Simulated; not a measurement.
Values are calculated unless marked as measured or tabulated.
Q: All-electron atom: the astatine ion At3.875+ in [Xe] 4f14 5d10 6s1.125 6p2 (fractional occupations, a model configuration). Level of theory: Dirac Kohn-Sham, PBE, spin-unpolarised, spherical densities, point nucleus; open shells fill j = l - 1/2 first (a radial shooting solver on a logarithmic mesh with Libxc functionals). Some entries of the table are withheld. Estimate them.

orbital   occ.  eigenvalue (hartree)  <r^2> (bohr^2)
1s1/2        2                   (1)       0.0003248
2s1/2        2             -638.8611        0.004850
2p1/2        2             -614.2981        0.003395
2p3/2        4             -518.7205        0.004571
3s1/2        2                   (2)         0.03139
3p1/2        2             -145.8987         0.02843
3p3/2        4             -124.3515         0.03470
3d3/2        4             -106.3487             (3)
3d5/2        6             -101.8196             (4)
4s1/2        2             -38.13193          0.1489
4p1/2        2             -33.26826             (5)
4p3/2        4             -27.88692             (6)
4d3/2        4             -20.02146          0.1846
4d5/2        6             -19.01828          0.1947
4f5/2        6              -8.76983          0.2043
4f7/2        8              -8.53109          0.2100
5s1/2        2              -8.33676          0.6965
5p1/2        2              -6.59998          0.7824
5p3/2        4              -5.50148          0.9492
5d3/2        4              -3.02715           1.356
5d5/2        6              -2.88031           1.442
6s1/2    1.125              -2.07980           3.667
6p1/2        2              -1.62853           4.657
6p3/2        0              -1.45843           5.580

A: 
(1) 1s1/2 eigenvalue (hartree): -3520.589
(2) 3s1/2 eigenvalue (hartree): -156.9941
(3) 3d3/2 <r^2> (bohr^2): 0.02633
(4) 3d5/2 <r^2> (bohr^2): 0.02801
(5) 4p1/2 <r^2> (bohr^2): 0.1503
(6) 4p3/2 <r^2> (bohr^2): 0.1802

Timing: the calculation behind this needed 0.16 s (wall time) on one thread (processor not recorded).
